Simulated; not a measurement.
**Question.** Name a neutral molecule of C, F, N, Sn and H with HOMO–LUMO gap (PBE/def2-TZVPP) between 2.55 and 2.85 eV and HOMO energy (ωB97M-V/def2-TZVPP) between -9.80 and -9.50 eV (PBE0-D4/def2-TZVP geometry).

**Answer.** `C[N](C)[Sn]([F])([F])[F]` (2.79 eV, -9.78 eV). Other molecules can fit too; these were computed, each in one conformer that needn't be the lowest.

Wall-clock time of a run on this molecule: PBE0-D4/def2-TZVP vibrational analysis, 1.9 min. It ran on one NVIDIA H100 GPU, with 2 threads of AMD EPYC 7R13. Shared host and GPU; development build.
